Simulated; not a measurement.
Reactions of `CC1(F)C=N1`.

Calculated with an electronic-structure code (gas phase, PBE0-D4/def2-TZVP geometries, no zero-point term in ΔE). CCSD(T)/CBS adds triple-zeta CCSD(T) − MP2 to the extrapolated MP2 energy (def2 sets, frozen cores). This one scheme is used for every species. DFT in def2-TZVPP. Triplets are unrestricted, without spin–orbit coupling. For Se outer-core shells are correlated without core-valence functions, which leaves a few kJ/mol of doubt a bond. Scalar relativity is left out up to krypton. Each species was taken in one conformer, which may not be the lowest.

| reaction | ωB97X-V (eV) |
| --- | --- |
| `CC1(F)C=N1` → `N=C1CC1F` | 0.36 |
| `CC1(F)C=N1` → `C=NC(=C)F` | -0.45 |
| `CC1(F)C=N1` → `NC1=C(F)C1` | 1.06 |
| `CC1(F)C=N1` + H₂Se → `FC1([SeH])C=N1` + CH₄ | 0.28 |
| `CC1(F)C=N1` → `N=C=CCF` | -0.20 |
| `CC1(F)C=N1` → `NC1(F)C=C1` | 0.49 |
| `CC1(F)C=N1` → `FC1C=N1` + `[CH2]` (triplet) | 4.87 |
| `CC1(F)C=N1` → `CC(F)=C=N` | -0.02 |
| `CC1(F)C=N1` + `N[SiH2]F` → `CN[SiH2]F` + `FC1C=N1` | 0.63 |
| `CC1(F)C=N1` + `N[Si](O)(F)F` → `CO[Si](N)(F)F` + `FC1C=N1` | 0.76 |

(1) Give the CCSD(T)/CBS values in the same order. (An estimate is asked.)

Largest T1 diagnostic: 0.013, for `CC(F)=C=N`.

Answers

(1) Computed: 0.40, -0.59, 1.07, 0.27, -0.27, 0.48, 4.76, -0.09, 0.66, 0.83 eV.

Wall-clock times of runs on species here (3 to 11 atoms): PBE0-D4/def2-TZVPP single point (16 runs), 0.25 to 4.5 s each; PBE0-D4/def2-TZVP vibrational analysis (16 runs), 1.7 s to 3.2 min each. They ran on 2 to 4 threads of various AMD EPYC, Arm Neoverse and Intel Xeon processors (where recorded). Some hosts were shared, and the program was a development build.
